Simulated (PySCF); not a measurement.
Someone meant to run CASSCF(6,8)/def2-SVP (PySCF) on H4GaN, singlet, geometry from GFN2-xTB (such geometries of metal compounds can be far from the true shape).

Input for PySCF:
```python
from pyscf import gto, scf, mcscf
import numpy

mol = gto.Mole()
mol.atom = '''
    Ga    0.00459630   -0.16803886   -0.33895566
    H    -1.25603666   -0.09466717   -1.23301151
    H     1.28352607   -0.91033433   -0.79420375
    N    -0.01728588    0.63196463    1.27475266
    H    -0.79714073    1.14339105    1.67228011
    H     0.74816715    0.64706274    1.93929186
'''
mol.basis = 'def2-svp'
mol.verbose = 4
mol.build()

mf = scf.RHF(mol)
mf.kernel()
mc = mcscf.CASSCF(mf, 8, 7)
mc.fix_spin_(ss=0.0)
mc.kernel()
occ = numpy.linalg.eigvalsh(mc.fcisolver.make_rdm1(mc.ci, mc.ncas, mc.nelecas))[::-1]
ss = mc.fcisolver.spin_square(mc.ci, mc.ncas, mc.nelecas)[0]
print('natural occupations', occ.round(4), ' <S^2>', round(ss, 4))
```

What the program printed (banner, timings and long lists left out):

```
******** <class 'pyscf.scf.hf.RHF'> ********
method = RHF
initial guess = minao
damping factor = 0
level_shift factor = 0
DIIS = <class 'pyscf.scf.diis.CDIIS'>
diis_start_cycle = 1
diis_space = 8
diis_damp = 0
SCF conv_tol = 1e-09
SCF conv_tol_grad = None
SCF max_cycles = 50
direct_scf = True
direct_scf_tol = 1e-13
Set gradient conv threshold to 3.16228e-05
Initial guess from minao.
init E= -1979.06762242809
  HOMO = -0.300539301877082  LUMO = 0.0295488575461498  gap/eV = 8.98216
cycle= 1 E= -1979.71009505881  delta_E= -0.642  |g|= 0.306  |ddm|= 2.22
  HOMO = -0.36191506708011  LUMO = 0.0766580179184913  gap/eV = 11.93418
cycle= 2 E= -1979.7328527137  delta_E= -0.0228  |g|= 0.159  |ddm|= 0.381
  HOMO = -0.402507890655731  LUMO = 0.0780088218359491  gap/eV = 13.07553
cycle= 3 E= -1979.73767708482  delta_E= -0.00482  |g|= 0.0385  |ddm|= 0.125
  HOMO = -0.394287072039069  LUMO = 0.08076063982341  gap/eV = 12.92671
cycle= 4 E= -1979.73815086777  delta_E= -0.000474  |g|= 0.00374  |ddm|= 0.0573
  HOMO = -0.393473434348747  LUMO = 0.080978824256519  gap/eV = 12.91050
cycle= 5 E= -1979.73815737959  delta_E= -6.51e-06  |g|= 0.00175  |ddm|= 0.0073
  HOMO = -0.393923869671549  LUMO = 0.0808651870641257  gap/eV = 12.91967
cycle= 6 E= -1979.73815804108  delta_E= -6.61e-07  |g|= 0.000369  |ddm|= 0.00164
  HOMO = -0.393890444219006  LUMO = 0.0808635858594671  gap/eV = 12.91872
cycle= 7 E= -1979.73815810577  delta_E= -6.47e-08  |g|= 9.49e-05  |ddm|= 0.000573
  HOMO = -0.393888265859637  LUMO = 0.0808776361037227  gap/eV = 12.91904
cycle= 8 E= -1979.73815811227  delta_E= -6.5e-09  |g|= 1.92e-05  |ddm|= 0.000198
  HOMO = -0.393883867105883  LUMO = 0.0808773002125323  gap/eV = 12.91891
cycle= 9 E= -1979.73815811264  delta_E= -3.77e-10  |g|= 5.27e-06  |ddm|= 5.09e-05
  HOMO = -0.393883855042789  LUMO = 0.080877683625836  gap/eV = 12.91892
Extra cycle  E= -1979.73815811267  delta_E= -2.91e-11  |g|= 2.57e-06  |ddm|= 9.4e-06
converged SCF energy = -1979.73815811267
Traceback (most recent call last):
  File "input.py", line 21, in <module>
  File "site-packages/pyscf/mcscf/mc1step.py", line 870, in kernel
  File "site-packages/pyscf/mcscf/casci.py", line 875, in check_sanity
  File "site-packages/pyscf/mcscf/casci.py", line 825, in ncore
AssertionError
```

Q: Find the mistake and give the fix.

A: The active electrons leave an odd number for the core. The run stops with an error: `AssertionError`. Mend: 6 active electrons.
```diff
 mf.kernel()
-mc = mcscf.CASSCF(mf, 8, 7)
+mc = mcscf.CASSCF(mf, 8, 6)
 mc.fix_spin_(ss=0.0)
```
The mended run converges to -1979.79784 Eh.
